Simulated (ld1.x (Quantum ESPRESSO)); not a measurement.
Building the TM potential for O (Z = 8) (PW91, scalar-relativistic).

ld1.x (Quantum ESPRESSO) 7.5 was run on this input:

```
&input
   title='O', zed=8., rel=1, dft='PW91', iswitch=3,
   config='[He] 2s2 2p4',
   nld=2, rlderiv=2.40, eminld=-4.0, emaxld=5.0, deld=0.02
 /
 &inputp
   pseudotype=2, tm=.true., lloc=0,
   nlcc=.false.,
   file_pseudopw='O.UPF', file_wfcaegen='ae.wfc', file_wfcncgen='nc.wfc', file_beta='beta', file_chi='chi'
 /
2
2P  2  1   4.00   0.00  2.20  2.20  0.0
2S  1  0   2.00   0.00  0.55  0.55  0.0
 &test
   configts(1)='2s2 2p4'
 /
```

Command:

```bash
ld1.x < O.in > O.out
```

The program printed (shortened: banner, matrices, multipoles, cross overlaps and the repeated all-electron block are left out):

```
Program LD1 v.7.5
     --------------------------- All-electron run ----------------------------

     O
     scalar relativistic calculation

     atomic number is  8.00
     dft =PW91   lsd =0 sic =0 latt =0  beta=0.20 tr2=1.0E-14
     Exchange-correlation= PW91
                           (   1   4   2   2   0   0   0)
     mesh =1095 r(mesh) =  99.04343 a.u. xmin = -7.00 dx = 0.01250
     1 Ry =  13.60569312 eV, c = 137.03599908

     n l     nl                  e(Ry)          e(Ha)          e(eV)
     1 0     1S 1( 2.00)       -37.8591       -18.9295      -515.0989
     2 0     2S 1( 2.00)        -1.7645        -0.8822       -24.0070
     2 1     2P 1( 4.00)        -0.6697        -0.3348        -9.1112

     final scf error:  5.5E-15 reached in  24 iterations

     Etot =    -150.110575 Ry,     -75.055287 Ha,   -2042.358418 eV

     Ekin =     149.888356 Ry,      74.944178 Ha,    2039.334975 eV
     Encl =    -356.259495 Ry,    -178.129748 Ha,   -4847.157368 eV
     Eh   =      72.925533 Ry,      36.462766 Ha,     992.202421 eV
     Exc  =     -16.664968 Ry,      -8.332484 Ha,    -226.738447 eV

     normalization and overlap integrals

     s(1S/1S) =  1.000000  <r> =   0.1995  <r2> =    0.0538  r(max) =   0.1298
     s(2S/2S) =  1.000000  <r> =   1.1392  <r2> =    1.5802  r(max) =   0.8677
     s(2P/2P) =  1.000000  <r> =   1.2644  <r2> =    2.1357  r(max) =   0.8151

     ------------------------ End of All-electron run ------------------------

     --------------------- Generating NC pseudopotential ---------------------

      Generating local pot.: lloc=0, matching radius rcloc =   0.5500

      Wfc   2P  rcut= 2.216  Using Troullier-Martins method

     ------------------- End of pseudopotential generation -------------------

     Computing logarithmic derivative in   2.40326
     Message from routine run_pseudo:
     Warning: convergence not achieved
     Computing logarithmic derivative in   2.40326
     Computing the partial wave expansion
       no projector for channel:   0
     R is outside the sphere for l=    1 j= 0.00

     ---------------------- Testing the pseudopotential ----------------------

     O
     scalar relativistic calculation

     atomic number is  8.00   valence charge is  6.00
     dft =PW91   lsd =0 sic =0 latt =0  beta=0.20 tr2=1.0E-14
     mesh =1095 r(mesh) =  99.04343 xmin = -7.00 dx = 0.01250

     n l     nl             e AE (Ry)        e PS (Ry)    De AE-PS (Ry)
     1 0     2S   1( 2.00)       -1.76448       -1.76443       -0.00006
     2 1     2P   1( 4.00)       -0.66966       -0.66966        0.00000

     eps = 5.1E-13  iter =201

     Etot =    -150.110575 Ry,     -75.055287 Ha,   -2042.358418 eV
     Etotps =   -30.544535 Ry,     -15.272268 Ha,    -415.579572 eV

     Ekin =      18.245923 Ry,       9.122961 Ha,     248.248424 eV
     Encl =     -63.046810 Ry,     -31.523405 Ha,    -857.795544 eV
     Ehrt =      26.194919 Ry,      13.097459 Ha,     356.400023 eV
     Ecxc =      -6.333580 Ry,      -3.166790 Ha,     -86.172744 eV
     Epseu=      -5.604987 Ry,      -2.802493 Ha,     -76.259732 eV

     ---------------------- End of pseudopotential test ----------------------
```

Generation and configuration tests took about 3.2 s on one core of a shared server CPU.

Transferability test of the new file with ld1.x, input:

```
&input
   title='O', zed=8., rel=1, dft='PW91', iswitch=2,
   config='[He] 2s2 2p4'
 /
 &test
   file_pseudo='O.UPF', nconf=8,
   configts(1)='2s2 2p4',
   configts(2)='2s2 2p3',
   configts(3)='2s2 2p2',
   configts(4)='2s2 2p1',
   configts(5)='2s2 2p4.3',
   configts(6)='2s1 2p5',
   configts(7)='2s0 2p6',
   configts(8)='2s1 2p4'
 /
```

```bash
ld1.x < O.test.in > O.test.out
```

Pseudopotential blocks of its output, shortened (energy terms left out; the distinct warnings before each block abridged to one line each):

```
     Warning: convergence not achieved
     ---------------------- Testing the pseudopotential ----------------------

     n l     nl             e AE (Ry)        e PS (Ry)    De AE-PS (Ry)
     1 0     2S   1( 2.00)       -1.76448       -1.76443       -0.00006
     2 1     2P   1( 4.00)       -0.66966       -0.66966        0.00000

     eps = 1.7E-13  iter =201

     Etot =    -150.110575 Ry,     -75.055287 Ha,   -2042.358417 eV
     Etotps =   -30.544535 Ry,     -15.272268 Ha,    -415.579572 eV

     ---------------------- End of pseudopotential test ----------------------

          ---------------------- Testing the pseudopotential ----------------------

     n l     nl             e AE (Ry)        e PS (Ry)    De AE-PS (Ry)
     1 0     2S   1( 2.00)       -2.91982       -2.92015        0.00033
     2 1     2P   1( 3.00)       -1.80472       -1.78222       -0.02250  !

     eps = 8.8E-15  iter =169

     Etot =    -148.896120 Ry,     -74.448060 Ha,   -2025.834918 eV
     Etotps =   -29.337917 Ry,     -14.668958 Ha,    -399.162695 eV
     dEtot_ae =       1.214455 Ry
     dEtot_ps =       1.206618 Ry,   Delta E=       0.007837 Ry

     ---------------------- End of pseudopotential test ----------------------

          Warning: convergence not achieved
     Warning: n=2, l=1 expected 0 nodes, found 1
     ---------------------- Testing the pseudopotential ----------------------

     n l     nl             e AE (Ry)        e PS (Ry)    De AE-PS (Ry)
     1 0     2S   1( 2.00)       -4.29413       -4.26563       -0.02850  !
     2 1     2P   1( 2.00)       -3.18753       -3.08642       -0.10111  !

     eps = 1.7E-13  iter =201

     Etot =    -146.419086 Ry,     -73.209543 Ha,   -1992.133158 eV
     Etotps =   -26.916661 Ry,     -13.458330 Ha,    -366.219829 eV
     dEtot_ae =       3.691488 Ry
     dEtot_ps =       3.627874 Ry,   Delta E=       0.063614 Ry

     ---------------------- End of pseudopotential test ----------------------

          Warning: convergence not achieved
     ---------------------- Testing the pseudopotential ----------------------

     n l     nl             e AE (Ry)        e PS (Ry)    De AE-PS (Ry)
     1 0     2S   1( 2.00)       -5.84937       -5.74343       -0.10594  !
     2 1     2P   1( 1.00)       -4.78475       -4.52118       -0.26357  !

     eps = 2.3E-13  iter =201

     Etot =    -142.449837 Ry,     -71.224918 Ha,   -1938.128763 eV
     Etotps =   -23.121658 Ry,     -11.560829 Ha,    -314.586179 eV
     dEtot_ae =       7.660738 Ry
     dEtot_ps =       7.422878 Ry,   Delta E=       0.237861 Ry

     ---------------------- End of pseudopotential test ----------------------

          Warning: convergence not achieved
     ---------------------- Testing the pseudopotential ----------------------

     n l     nl             e AE (Ry)        e PS (Ry)    De AE-PS (Ry)
     1 0     2S   1( 2.00)       -1.47141       -1.46895       -0.00246
     2 1     2P   1( 4.30)       -0.38677       -0.38744        0.00067

     eps = 1.5E-13  iter =201

     Etot =    -150.268265 Ry,     -75.134133 Ha,   -2044.503906 eV
     Etotps =   -30.702380 Ry,     -15.351190 Ha,    -417.727156 eV
     dEtot_ae =      -0.157691 Ry
     dEtot_ps =      -0.157845 Ry,   Delta E=       0.000154 Ry

     ---------------------- End of pseudopotential test ----------------------

          Warning: convergence not achieved
     ---------------------- Testing the pseudopotential ----------------------

     n l     nl             e AE (Ry)        e PS (Ry)    De AE-PS (Ry)
     1 0     2S   1( 1.00)       -1.79783       -1.80993        0.01210  !
     2 1     2P   1( 5.00)       -0.70021       -0.71238        0.01217  !

     eps = 2.2E-13  iter =201

     Etot =    -149.014335 Ry,     -74.507167 Ha,   -2027.443307 eV
     Etotps =   -29.447973 Ry,     -14.723987 Ha,    -400.660090 eV
     dEtot_ae =       1.096240 Ry
     dEtot_ps =       1.096562 Ry,   Delta E=      -0.000321 Ry

     ---------------------- End of pseudopotential test ----------------------

          ---------------------- Testing the pseudopotential ----------------------

     n l     nl             e AE (Ry)        e PS (Ry)    De AE-PS (Ry)
     1 0     2S   1( 0.00)       -1.82925       -1.85443        0.02518  !
     2 1     2P   1( 6.00)       -0.72889       -0.75173        0.02284  !

     eps = 5.2E-15  iter = 15

     Etot =    -147.915327 Ry,     -73.957663 Ha,   -2012.490545 eV
     Etotps =   -28.350486 Ry,     -14.175243 Ha,    -385.728013 eV
     dEtot_ae =       2.195248 Ry
     dEtot_ps =       2.194049 Ry,   Delta E=       0.001199 Ry

     ---------------------- End of pseudopotential test ----------------------

          Warning: convergence not achieved
     ---------------------- Testing the pseudopotential ----------------------

     n l     nl             e AE (Ry)        e PS (Ry)    De AE-PS (Ry)
     1 0     2S   1( 1.00)       -2.92963       -2.96152        0.03189  !
     2 1     2P   1( 4.00)       -1.81225       -1.82318        0.01093  !

     eps = 5.3E-14  iter =201

     Etot =    -147.779869 Ry,     -73.889935 Ha,   -2010.647553 eV
     Etotps =   -28.199389 Ry,     -14.099694 Ha,    -383.672229 eV
     dEtot_ae =       2.330705 Ry
     dEtot_ps =       2.345147 Ry,   Delta E=      -0.014441 Ry

     ---------------------- End of pseudopotential test ----------------------
```
